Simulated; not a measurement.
Input (CCSD(T)/aug-cc-pVDZ):

Input:
```yaml
crystal:
  periodic: [false, false, false]
  atoms:
    - {symbol: C, position_ang: [2.66862050, -0.07382175, -0.61353991]}
    - {symbol: C, position_ang: [1.17550568, 0.21824551, -0.72659158]}
    - {symbol: C, position_ang: [0.38935059, -0.27509102, 0.49549779]}
    - {symbol: C, position_ang: [-1.08439323, 0.03183206, 0.44291221]}
    - {symbol: C, position_ang: [-1.65120787, 0.87762972, 1.29953845]}
    - {symbol: C, position_ang: [-1.87886856, -0.66499777, -0.62567867]}
    - {symbol: H, position_ang: [3.09779971, 0.40901695, 0.26762802]}
    - {symbol: H, position_ang: [3.21239215, 0.28618963, -1.48875953]}
    - {symbol: H, position_ang: [2.85336974, -1.14713831, -0.52425562]}
    - {symbol: H, position_ang: [0.78235991, -0.24919951, -1.63295985]}
    - {symbol: H, position_ang: [1.01388174, 1.29425314, -0.83836023]}
    - {symbol: H, position_ang: [0.52805006, -1.35980667, 0.58291424]}
    - {symbol: H, position_ang: [0.81901500, 0.16966379, 1.39659988]}
    - {symbol: H, position_ang: [-2.71016274, 1.10227201, 1.26046616]}
    - {symbol: H, position_ang: [-1.07371040, 1.37273272, 2.07080194]}
    - {symbol: H, position_ang: [-2.93971477, -0.42706071, -0.55422325]}
    - {symbol: H, position_ang: [-1.76222250, -1.75034301, -0.54840086]}
    - {symbol: H, position_ang: [-1.53510079, -0.38336033, -1.62428049]}
basis:
  gaussian:
    orbitals: aug-cc-pVDZ
total_charge: 1
magnetization: {spin_polarized: true, initial_magnetization: 1}
correlation: {method: ccsd_t, electrons: outside_noble_gas}
```

Output:

```
Functional definition: HF
integrals: 3.07 GiB planned
2436 factors; integrals over basis functions are off by at most 8.4e-4 eV
1.20 GiB of device memory are held for the factors and their scratch space
mean field: 1.84 GiB planned
mean field evaluation 1: about -6356.8646 eV, gradient 3.8e1 eV
mean field evaluation 2: about -6356.8706 eV, gradient 3.8e1 eV
mean field evaluation 4: about -6365.0728 eV, gradient 3.8e0 eV
mean field evaluation 8: about -6365.2609 eV, gradient 2.1e-1 eV
mean field evaluation 16: about -6365.2230 eV, gradient 1.2e0 eV
mean field evaluation 32: about -6361.3732 eV, gradient 1.3e0 eV
mean field evaluation 64: about -6361.4985 eV, gradient 6.7e-1 eV
mean field evaluation 96: about -6362.0982 eV, gradient 2.6e-2 eV
mean field -6365.26219132 eV, -233.9190710014 hartree, gradient 2.0e-6 eV, S^2 0.755923; 0 other end points of the search recorded, 0 dependent functions left out
6 core orbitals not correlated
reference -6365.26219132 eV, -233.9190710014 hartree; 18, 17 occupied and 222, 223 virtual orbitals, 2436 factors
second order -22.41299354 eV of doubles, -0.00000000 eV of singles
coupled cluster: 20.27 GiB planned
cycle   1  -23.95585571 eV  change    -1.5e0 eV  update   1.1e-1
cycle   2  -24.58753206 eV  change   -6.3e-1 eV  update   3.2e-2
cycle   3  -24.71387386 eV  change   -1.3e-1 eV  update   2.3e-2
cycle   4  -24.72538784 eV  change   -1.2e-2 eV  update   1.1e-2
cycle   5  -24.72275209 eV  change    2.6e-3 eV  update   7.9e-3
cycle   6  -24.72428800 eV  change   -1.5e-3 eV  update   3.9e-3
cycle   7  -24.72476595 eV  change   -4.8e-4 eV  update   1.9e-3
cycle   8  -24.72506067 eV  change   -2.9e-4 eV  update   1.1e-3
cycle   9  -24.72535805 eV  change   -3.0e-4 eV  update   6.2e-4
cycle  10  -24.72523062 eV  change    1.3e-4 eV  update   3.4e-4
cycle  11  -24.72525369 eV  change   -2.3e-5 eV  update   1.8e-4
cycle  12  -24.72536548 eV  change   -1.1e-4 eV  update   1.1e-4
cycle  13  -24.72540847 eV  change   -4.3e-5 eV  update   7.4e-5
cycle  14  -24.72544875 eV  change   -4.0e-5 eV  update   4.6e-5
cycle  15  -24.72543606 eV  change    1.3e-5 eV  update   2.3e-5
perturbative correction -0.82931114 eV, -0.0304766224 hartree
Total energy: -6390.81693853 eV, -234.8581906395 hartree
```

This state (charge 1, doublet) is run at the relaxed geometry of the species with charge 0 and multiplicity 1.
